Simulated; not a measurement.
Trial structure: C2H9FSi2 (intended: SMILES FC[SiH2]C[SiH3]), torsions set: F1-C2-Si3-C4 = -60 deg, C2-Si3-C4-Si5 = 0 deg, Si3-C4-Si5-H12 = 120 deg.

```xyz
14

F      1.1994    -0.3555     1.7117
C      1.5442    -0.7071     0.4209
Si     0.9585     0.6135    -0.7639
C     -0.8985     0.8080    -0.6653
Si    -1.6068    -0.3798     0.5910
H      1.0723    -1.6768     0.1626
H      2.6467    -0.8043     0.3466
H      1.5906     1.8906    -0.4024
H      1.3478     0.2547    -2.1358
H     -1.1477     1.8489    -0.3737
H     -1.3398     0.5898    -1.6592
H     -2.2976     0.3747     1.6473
H     -0.5148    -1.1642     1.1856
H     -2.5542    -1.2924    -0.0655
```
Charge 0, spin multiplicity 1.

**Question.** Where does a relaxation with PBE/def2-TZVP, restricted as run take it?

**Answer.** After 33 energy evaluations the energy has fallen by 13.2 kcal/mol and the intended bonds are there. The end point (C1): minimum. The set torsions now read -57, -72, 54°.

Final geometry:
Bonds (Å): F1–C2 1.416, C2–Si3 1.907, C2–H6 1.103, C2–H7 1.103, Si3–C4 1.882, Si3–H8 1.497, Si3–H9 1.500, C4–Si5 1.884, C4–H10 1.103, C4–H11 1.102, Si5–H12 1.497, Si5–H13 1.496, Si5–H14 1.497; angles (°): F1–C2–Si3 109.6, F1–C2–H6 107.7, F1–C2–H7 107.9, Si3–C2–H6 112.0, Si3–C2–H7 111.6, H6–C2–H7 107.9, C2–Si3–C4 110.4, C2–Si3–H8 108.5, C2–Si3–H9 107.1, C4–Si3–H8 110.9, C4–Si3–H9 111.2, H8–Si3–H9 108.6, Si3–C4–Si5 115.3, Si3–C4–H10 107.7, Si3–C4–H11 109.0, Si5–C4–H10 109.3, Si5–C4–H11 108.4, H10–C4–H11 106.9, C4–Si5–H12 110.7, C4–Si5–H13 110.1, C4–Si5–H14 111.2, H12–Si5–H13 108.1, H12–Si5–H14 108.1, H13–Si5–H14 108.5.

Bonds are judged by distance (1.2 times the sum of covalent radii, 1.32 for bridging hydrogen, 1.5 where pieces are held stiffly; atoms across a flat four-ring of two O, N, S or halogen bridges, and doubly bridged s-block atoms, are not joined).
